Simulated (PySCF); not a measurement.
# U⁷⁷⁺: ionisation energy

U⁷⁷⁺ [Ne] 3s2 3p3 [3p1/2^2 3p3/2^1, M_J = 3/2] → U⁷⁸⁺ [Ne] 3s2 3p2 [3p1/2^2, M_J = 0], as a difference of total energies. Calculation: PySCF 2.14, in an uncontracted even-tempered set (17 s from 31 bohr⁻², ratio 2.4; 15 p from 40 bohr⁻², ratio 2.4; 4 d from 130 bohr⁻², ratio 2.6; 4 f from 200 bohr⁻², ratio 2.6); the two-component X2C-1e Hamiltonian. Correlated levels: 1s2 frozen; the 50 highest virtual spinors dropped. "Screened" scales the spin-orbit matrix elements by Boettger's factors to mimic the two-electron term; Breit and QED terms are absent.

| method | ionisation energy (eV) |
| --- | --- |
| GHF (spin-free) | 10519.5 |
| GMP2 (spin-free) | 10520.3 |
| GHF (screened spin-orbit) | 10211.7 |
| GMP2 (screened spin-orbit) | 10212.5 |

Breit and QED terms and the two-electron picture change are absent.

The spin-free rows relax to the high-spin LS determinant and lack the spin-orbit shift.

The labels give the starting determinants; with spin-orbit coupling the two ends relaxed to ⟨J²⟩ = 3.75, ⟨L²⟩ = 2.70, ⟨S²⟩ = 1.51 and ⟨J²⟩ = 0.00, ⟨L²⟩ = 1.38, ⟨S²⟩ = 1.38.

For comparison: 10200 ± 120 eV (theoretical estimate listed by NIST; NIST Atomic Spectra Database, ionization energies).
